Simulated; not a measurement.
As2+, 31 electrons, occupied as [Ar] 3d10 4s2 4p1. All-electron calculation, non-relativistic Kohn-Sham, PBEsol, spin-unpolarised, spherical densities, point nucleus. Program: a radial shooting solver on a logarithmic mesh with Libxc functionals.

Normalised radial functions P(r) = r R(r), r in bohr:

r	2s	3s	3d
0.001987	0.2158	0.0847	0.0000
0.002277	0.2448	0.0961	0.0000
0.002608	0.2774	0.1089	0.0000
0.002988	0.3137	0.1232	0.0000
0.003396	0.3517	0.1381	0.0000
0.003891	0.3962	0.1555	0.0000
0.004458	0.4452	0.1748	0.0000
0.005108	0.4989	0.1958	0.0001
0.005805	0.5535	0.2172	0.0001
0.006651	0.6159	0.2416	0.0001
0.00762	0.6821	0.2675	0.0002
0.00873	0.7515	0.2946	0.0003
0.009922	0.8185	0.3208	0.0005
0.01137	0.8901	0.3487	0.0007
0.01302	0.9597	0.3756	0.0010
0.01492	1.0244	0.4005	0.0015
0.01696	1.0771	0.4206	0.0021
0.01943	1.1201	0.4365	0.0031
0.02226	1.1441	0.4445	0.0045
0.0255	1.1424	0.4420	0.0065
0.02898	1.1109	0.4273	0.0093
0.03321	1.0384	0.3958	0.0133
0.03804	0.9186	0.3448	0.0191
0.04359	0.7453	0.2719	0.0271
0.04954	0.5294	0.1820	0.0375
0.05675	0.2435	0.0639	0.0525
0.06502	-0.0965	-0.0750	0.0728
0.0745	-0.4803	-0.2291	0.0999
0.08467	-0.8660	-0.3798	0.1331
0.097	-1.2781	-0.5333	0.1784
0.1111	-1.6625	-0.6632	0.2358
0.1273	-1.9851	-0.7501	0.3067
0.1447	-2.2024	-0.7744	0.3865
0.1658	-2.3162	-0.7226	0.4852
0.1899	-2.2950	-0.5800	0.5965
0.2176	-2.1411	-0.3460	0.7169
0.2473	-1.8940	-0.0541	0.8334
0.2834	-1.5583	0.3056	0.9532
0.3246	-1.1928	0.6772	1.0600
0.3719	-0.8438	1.0136	1.1438
0.4227	-0.5627	1.2574	1.1932
0.4843	-0.3332	1.4071	1.2081
0.5549	-0.1773	1.4303	1.1814
0.6357	-0.0838	1.3354	1.1152
0.7225	-0.0366	1.1634	1.0219
0.8278	-0.0132	0.9302	0.8982
0.9484	-0.0040	0.6857	0.7592
1.087	-0.0010	0.4639	0.6156
1.235	-0.0002	0.2954	0.4851
1.415	0.0000	0.1660	0.3593
1.621	0.0000	0.0836	0.2522
1.857	0.0000	0.0372	0.1664
2.111	0.0000	0.0153	0.1054
2.418	0.0000	0.0051	0.0599
2.77	0.0000	0.0014	0.0309
3.174	0.0000	0.0003	0.0143
3.607	0.0000	0.0001	0.0062
4.133	0.0000	0.0000	0.0022
4.735	0.0000	0.0000	0.0007
5.425	0.0000	0.0000	0.0002
6.166	0.0000	0.0000	0.0000
7.064	0.0000	0.0000	0.0000

2s: eigenvalue -1467.3 eV, 1 radial node at r = 0.0627 bohr, <r> = 0.207 bohr, 90 % of the charge inside 0.319 bohr. 3s: eigenvalue -204.86 eV, 2 radial nodes at r = 0.0606, 0.253 bohr, <r> = 0.610 bohr, 90 % of the charge inside 0.910 bohr. 3d: eigenvalue -62.981 eV, 0 radial nodes, <r> = 0.672 bohr, 90 % of the charge inside 1.12 bohr.

Time and hardware: the calculation behind this took 0.11 s (wall time) on one thread (processor not recorded).
